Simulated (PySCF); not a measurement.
Constitutional and geometric isomers with formula C2H4BN. All species are isolated molecules in the gas phase. One relaxed conformer stands for each flexible species; it need not be the lowest. Strings in code marks are SMILES.

The HOMO from two functionals at the same geometries (CAM-B3LYP-D3(BJ)/def2-TZVP), both in PySCF: PBE-D3(BJ)/def2-TZVP and CAM-B3LYP-D3(BJ)/def2-TZVP. 

```
species          PBE-D3(BJ)/def2-TZVP (eV)
---------------  -------------------------
`[H]/N=C\C=B`                        -5.95
`B(/C=N\[H])=C`                      -5.92
`NC#CB`                              -6.00
`B=NC=C`                             -5.86
```

What does CAM-B3LYP-D3(BJ)/def2-TZVP give for each?


- `[H]/N=C\C=B`: -8.21
- `B(/C=N\[H])=C`: -8.21
- `NC#CB`: -8.33
- `B=NC=C`: -8.12
Over these rows, drawn at random from the members with no instability flagged (it was tested for open shells, ions and some series alone), PBE minus CAM-B3LYP-D3(BJ): mean +2.29 eV, from +2.26 eV to +2.34 eV.
